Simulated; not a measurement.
Reactions of `N[Si]1(O)OCS1`.

Calculated with an electronic-structure code (gas phase, PBE0-D4/def2-TZVP geometries, no zero-point term in ΔE). CBS: MP2 limit from def2 TZ/QZ plus the TZ coupled-cluster correction, frozen cores. This one scheme is used for every species, atoms too. For atomizations the MP2-based limit and the directly extrapolated one differ by several kJ/mol either way, and by 10 to 25 for some Ge, Se and Sn compounds, so smaller differences from it don't rank the levels. DFT in def2-TZVPP. B3LYP here is the variant with VWN-RPA as its local correlation; programs differ in this. Open shells (•) are unrestricted, without spin–orbit coupling. Spin–orbit coupling would lower the free atoms: a little for C, O, S, Si. One conformer a species, not always the lowest.

| reaction | CCSD(T)/CBS(def2) (eV) |
| --- | --- |
| `N[Si]1(O)OCS1` → C• + 5 H• + N• + 2 O• + S• + Si• | 45.00 |
| `N[Si]1(O)OCS1` + `C[O][AlH2]` → `O[SiH]1OCS1` + `C[O][AlH][NH2]` | ? |
| `N[Si]1(O)OCS1` + H₂ → `O[SiH]1OCS1` + NH₃ | 0.54 |
| `N[Si]1(O)OCS1` + HCl → `N[Si]1(Cl)OCS1` + H₂O | 0.02 |

Problem. Fill in the missing values. (An estimate is asked.)

Solution. The program gave: `N[Si]1(O)OCS1` + `C[O][AlH2]` → `O[SiH]1OCS1` + `C[O][AlH][NH2]`: -0.24 eV.

Largest T1 diagnostic: 0.012, for `O[SiH]1OCS1`.

Wall times of runs on species here: CCSD(T)/def2-TZVPP single point (9 runs), 0.1 s to 5.2 min each. They ran on 2 to 4 threads of various AMD EPYC, Arm Neoverse and Intel Xeon processors (where recorded), plus one NVIDIA H100 GPU for one of the runs. Some shared hosts and GPUs; development build.
